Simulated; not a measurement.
A set of 12 reactions (redistribution), with CCSD(T)/CBS values in kJ/mol:

```json
{"reaction": "`[BH2][AlH][O]C` + `C[N]([SiH3])[GeH3]` → `[BH2][AlH][N](C)[SiH3]` + `C[O][GeH3]`", "ΔE": "22.3"}
{"reaction": "`[CH3][AlH][SnH2][SiH3]` + `FC[SiH3]` → `[CH3][AlH][CH2]F` + `[SiH3][SnH2][SiH3]`", "ΔE": "20.1"}
{"reaction": "`OB(O)[Se]C(F)(F)F` + `C[SiH2]C` → `C[SiH2]B(O)O` + `C[Se]C(F)(F)F`", "ΔE": "122.9"}
{"reaction": "`C[CH2][GeH]([OH])[OH]` + `CBF` → `[OH][GeH]([OH])[F]` + `CBCC`", "ΔE": "63.7"}
{"reaction": "`S[SiH](Cl)[O][GaH2]` + `[SiH3][O][SbH2]` → `[GaH2][O][SbH2]` + `[SiH3]O[SiH](S)Cl`", "ΔE": "9.6"}
{"reaction": "`O[Si@@H](F)N[Si@@H](O)F` + `C[SiH](F)S` → `O[SiH2]N[SiH](O)F` + `FC[SiH](F)S`", "ΔE": "291.5"}
{"reaction": "`FB([SiH3])[SeH]` + `[OH][GaH][Br]` → `[OH][GaH][SeH]` + `FB([SiH3])Br`", "ΔE": "15.7"}
{"reaction": "`C[N](C)[Nb](=[NH])([OH])[F]` + `O[Si]O` → `[NH]=[Nb]([OH])([OH])[F]` + `CN(C)[Si]O`", "ΔE": "15.6"}
{"reaction": "`COCBF` + `C[CH]([AlH2])[SiH2]F` → `C[CH]([AlH2])BF` + `COC[SiH2]F`", "ΔE": "12.2"}
{"reaction": "`C[SiH](F)[SiH2]F` + `[F][Mo](=[S])(=[S])[Cl]` → `F[SiH2][SiH](F)F` + `[CH3][Mo](=[S])(=[S])[Cl]`", "ΔE": "-37.8"}
{"reaction": "`[OH][Mg][F]` + `C[S][Cd][OH]` → `C[S][Mg][F]` + `[OH][Cd][OH]`", "ΔE": "83.4"}
{"reaction": "`C=N[BH][AlH][NH2]` + `[SiH3][GaH2]` → `[NH2][AlH][GaH2]` + `C=NB[SiH3]`", "ΔE": "-13.2"}
```

Computed with an electronic-structure code on PBE0-D4/def2-TZVP structures; ΔE is electronic, products minus reactants. CBS: MP2 limit from def2 TZ/QZ plus the TZ coupled-cluster correction, frozen cores. This one scheme is used for every species. DFT in def2-TZVPP. B3LYP here is the variant with VWN-RPA as its local correlation; programs differ in this. def2 core potentials past Kr. For Br, Cd, Ga, Ge, Mg, Mo, Nb, Sb, Se, Sn outer-core shells are correlated without core-valence functions, which leaves a few kJ/mol of doubt a bond. Scalar relativity is left out up to krypton. Each species was taken in one conformer, which may not be the lowest. Close contacts that the SMILES don't draw, and that count in the energies: F···Al 2.07 Å in `C[CH]([AlH2])[SiH2]F`.

Q: Give the mean, mean absolute and largest difference (level minus CCSD(T)/CBS, kJ/mol) for: PBE0-D4, B3LYP-D4, ωB97M-V, PBE, r2SCAN, PBE0, B3LYP, HF/def2-TZVPP, CCSD/def2-TZVPP, CCSD(T)/def2-TZVPP, HF/def2-QZVPP, MP2/def2-QZVPP, SCS-MP2/def2-QZVPP, MP2/CBS(def2). (Estimate.)

A: The calculation gave: 
| level | mean | mean absolute | largest |
| --- | --- | --- | --- |
| PBE0-D4 | -1.3 | 5.4 | 18.3 |
| B3LYP-D4 | -1.4 | 4.8 | 16.2 |
| ωB97M-V | -0.2 | 4.1 | 12.2 |
| PBE | -3.2 | 9.6 | 33.3 |
| r2SCAN | 0.3 | 5.4 | 25.0 |
| PBE0 | -1.8 | 5.9 | 20.0 |
| B3LYP | -2.2 | 5.8 | 19.1 |
| HF/def2-TZVPP | -2.1 | 6.2 | -12.0 |
| CCSD/def2-TZVPP | -1.0 | 2.0 | -6.0 |
| CCSD(T)/def2-TZVPP | -0.6 | 1.3 | -4.9 |
| HF/def2-QZVPP | -2.2 | 5.9 | -11.7 |
| MP2/def2-QZVPP | 2.2 | 2.7 | 9.9 |
| SCS-MP2/def2-QZVPP | 0.2 | 1.5 | -3.5 |
| MP2/CBS(def2) | 2.5 | 3.1 | 10.6 |

The largest T1 diagnostic in the set is 0.025, for `[CH3][Mo](=[S])(=[S])[Cl]` (customary mark 0.02).

CCSD(T)/CBS is a level of theory with its own doubt, and the functionals carry their triple-zeta basis error, so these figures describe this set and don't rank the functionals.

Wall times of runs on species here (4 to 15 atoms): PBE0-D4/def2-TZVPP single point (48 runs), 0.5 to 20 s each on 2 to 4 threads, plus one NVIDIA H100 GPU for 5 of the runs; B97M-V/def2-TZVPP single point (36 runs), 1.4 to 23 s each on 2 to 4 threads, plus one NVIDIA H100 GPU for one of the runs; wB97M-V/def2-TZVPP single point (48 runs), 1.6 s to 2.9 min each on 2 to 4 threads, plus one NVIDIA H100 GPU for 5 of the runs; CCSD(T)/def2-QZVPP single point (3 runs), 14 s to 2.1 min each on 2 threads, plus one NVIDIA H100 GPU for one of the runs; PBE0-D4/def2-TZVP relaxation (48 runs), 5.5 s to 4.2 min each on 2 to 4 threads, plus one NVIDIA H100 GPU for 5 of the runs; PBE0-D4/def2-TZVP vibrational analysis (35 runs), 8 s to 9.5 min each on 2 to 4 threads. They ran on various AMD EPYC, Arm Neoverse and Intel Xeon processors (where recorded). Some hosts and some GPUs were shared, so the times are rough. The program was a development build.
